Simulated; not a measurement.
`[CH3][AlH][SiH2][SbH2]` + `O[SiH3]` → `[CH3][AlH][O][SiH3]` + `[SiH3][SbH2]` at 500 K and 1 bar (cleavage of the Al–Si bond).

Gas-phase electronic energies from the program, PBE0-D4/def2-TZVP geometries. CBS: MP2 limit from def2 TZ/QZ plus the TZ coupled-cluster correction, frozen cores. Elements past krypton have def2 core potentials. For Sb outer-core shells are correlated without core-valence functions, which leaves a few kJ/mol of doubt a bond. One conformer a species, not always the lowest.

```tsv
species	CCSD(T)/CBS energy (Eh)	H − E (kJ/mol)	S (J/(mol·K))
`[CH3][AlH][SiH2][SbH2]`	-813.96923	251.4	477.2
`O[SiH3]`	-366.69042	127.4	292.9
`[CH3][AlH][O][SiH3]`	-648.63113	239.4	464.5
`[SiH3][SbH2]`	-532.08095	133.5	352.2
```

H − E and S are ideal-gas, rigid-rotor, harmonic terms from PBE0-D4/def2-TZVP, for one conformer and one mirror image of each species. 1 Eh = 2625.50 kJ/mol, R = 8.31446 J/(mol·K).

**Question.** By hand: ΔE, ΔH, ΔS and ΔG.

**Answer.** ΔE = (-648.63113) + (-532.08095) − (-813.96923) − (-366.69042) = -0.05243 Eh = -137.7 kJ/mol. Δ(H − E) = 239.4 + 133.5 − 251.4 − 127.4 = -5.9, so ΔH = -143.6 kJ/mol. ΔS = 464.5 + 352.2 − 477.2 − 292.9 = 46.6 J/(mol·K). ΔG = -143.6 − 500 × (46.6)/1000 = -166.9 kJ/mol.

**Question.** By hand: the equilibrium constant, and the temperature at which ΔG would vanish if ΔH and ΔS stayed fixed.

**Answer.** log₁₀ K = −ΔG/(RT ln 10) = 17.4. ΔH and −TΔS have one sign here, so there is no such temperature.

ΔH outweighs TΔS. A doubt of 5 kJ/mol in ΔE shifts log₁₀ K by 0.5 here. Other conformers and mirror images would add mixing entropy, several J/(mol·K) or more a flexible species. Modes under 60 cm⁻¹, often nearly free rotors, make the harmonic entropy too high. These are equilibria of isolated gas molecules and say nothing of rates. Largest T1 diagnostic: 0.014 (customary marks: 0.02 for closed shells, 0.045 for open ones).

Wall times of runs on species here (6 to 12 atoms): PBE0-D4/def2-TZVP relaxation (4 runs), 6 to 34 s each; PBE0-D4/def2-TZVP vibrational analysis (4 runs), 22 s to 3.7 min each. They ran on 2 to 4 threads of Arm Neoverse V1 (where recorded). Some hosts were shared, so the times are rough. The program was a development build.
